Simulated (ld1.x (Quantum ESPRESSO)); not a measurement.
## PBE ultrasoft dataset for Pa (Z = 91), fully relativistic all-electron reference.

| Item | Value |
| --- | --- |
| Element | Pa (Z = 91) |
| Generator | ld1.x (Quantum ESPRESSO) 7.5 |
| Type | ultrasoft |
| Functional | PBE |
| Relativity | fully relativistic |
| Frozen core | [Xe] 4f14 5d10 |
| Valence charge | 13 |
| Reference configuration | 5f2 6s2 6p6 6d2 7s1 7p0 |
| Partial waves | 6s (bound): rcut 2.30, rcutus 2.85 bohr; 7s (bound): rcut 2.30, rcutus 2.85 bohr; 6p (bound): rcut 2.80, rcutus 3.00 bohr; 7p (bound, empty): rcut 2.80, rcutus 3.00 bohr; 6d (bound): rcut 3.35, rcutus 4.60 bohr; 6d channel at 4.8 Ry: rcut 3.35, rcutus 4.60 bohr; 5f (bound): rcut 1.60, rcutus 2.15 bohr; 5f channel at 1.1 Ry: rcut 1.60, rcutus 2.15 bohr |
| Local potential | all-electron potential smoothed inside 2.70 bohr (lloc = -1) |
| Core correction | Bessel-smoothed model core, default radius (core density twice the valence density) |
| Augmentation charge | PSQ, radius 1.20 bohr |

Open shells are filled in proportion to 2j + 1 (rel_dist='average').

All-electron outer shells of the reference configuration (PBE, scalar-relativistic, ld1.x):

```json
{"shell": "5p", "level (eV)": "-196.14", "outermost node (bohr)": "0.41", "outermost maximum (bohr)": "0.71"}
{"shell": "5d", "level (eV)": "-92.31", "outermost node (bohr)": "0.43", "outermost maximum (bohr)": "0.82"}
{"shell": "6s", "level (eV)": "-44.83", "outermost node (bohr)": "0.80", "outermost maximum (bohr)": "1.39"}
{"shell": "6p", "level (eV)": "-21.64", "outermost node (bohr)": "0.91", "outermost maximum (bohr)": "1.65"}
{"shell": "7s", "level (eV)": "-3.84", "outermost node (bohr)": "1.80", "outermost maximum (bohr)": "3.58"}
{"shell": "6d", "level (eV)": "-1.92", "outermost node (bohr)": "1.10", "outermost maximum (bohr)": "2.49"}
{"shell": "5f", "level (eV)": "-1.58", "outermost node (bohr)": "0.45", "outermost maximum (bohr)": "1.11"}
{"shell": "7p", "level (eV)": "-1.04", "outermost node (bohr)": "2.28", "outermost maximum (bohr)": "5.22"}
```

Q: Does this generation succeed?

A: No. ld1.x (Quantum ESPRESSO) 7.5 stopped with "chargeps: negative rho": the spherical valence density built from the smooth waves and the augmentation charge turned negative at some radius.

Run time: the run behind this lasted 0.25 s of wall time on one thread (processor not recorded).
